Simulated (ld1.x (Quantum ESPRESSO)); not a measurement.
## PBE TM dataset for Es, fully relativistic all-electron reference.

| Property | Result |
| --- | --- |
| Element | Es (Z = 99) |
| Generator | ld1.x (Quantum ESPRESSO) 7.5 |
| Type | norm-conserving Troullier–Martins (Kleinman–Bylander form) |
| Functional | PBE |
| Relativity | fully relativistic |
| Frozen core | [Xe] 4f14 5d10 |
| Valence charge | 21 |
| Reference configuration | 5f10 6s2 6p6 6d0 7s0 7p0 (charge +3) |
| Partial waves | 6p (bound): rc 1.78 bohr; 6d (bound, empty): rc 1.70 bohr; 5f (bound): rc 1.16 bohr; 6s (bound): rc 1.56 bohr |
| Local potential | the s channel |
| Core correction | none |

Open shells are filled in proportion to 2j + 1 (rel_dist='average').

All-electron outer shells of the reference configuration (PBE, scalar-relativistic, ld1.x):

```
shell  level (eV)  outermost node (bohr)  outermost maximum (bohr)
   5p     -302.66                   0.36                      0.62
   5d     -161.84                   0.38                      0.69
   6s      -87.16                   0.67                      1.15
   6p      -52.25                   0.77                      1.41
   5f      -33.87                   0.38                      0.84
   7s      -24.26                   1.49                      2.73
   6d      -23.45                   0.92                      1.95
   7p      -17.02                   1.86                      3.46
```

Q: Does the generator finish with these settings?

A: Yes, a potential is produced.

Q: Tests: 5f11 6s2 6p6 6d0 7s2 7p0; 5f11 6s2 6p6 6d0 7s1 7p0; 5f11 6s2 6p6 6d0 7s0 7p0; 5f9 6s2 6p6 6d0 7s0 7p0; 5f10 6s2 6p6 6d0 7s2 7p0; 5f11 6s2 6p6 6d0 7s1.5 7p0; 5f11 6s2 6p6 6d1 7s0 7p0. Which has the largest error in its energy relative to the reference configuration, and how large is it?

A: 5f10 6s2 6p6 6d0 7s2 7p0, with +593 meV (all-electron minus pseudo) on -34.87 eV.

A Bessel basis up to 400 Ry misses an occupied level by 1.07 Ry, so cutoffs and ghosts were not judged.

Timing: the run behind this took 6.8 s of wall time on one thread (processor not recorded).
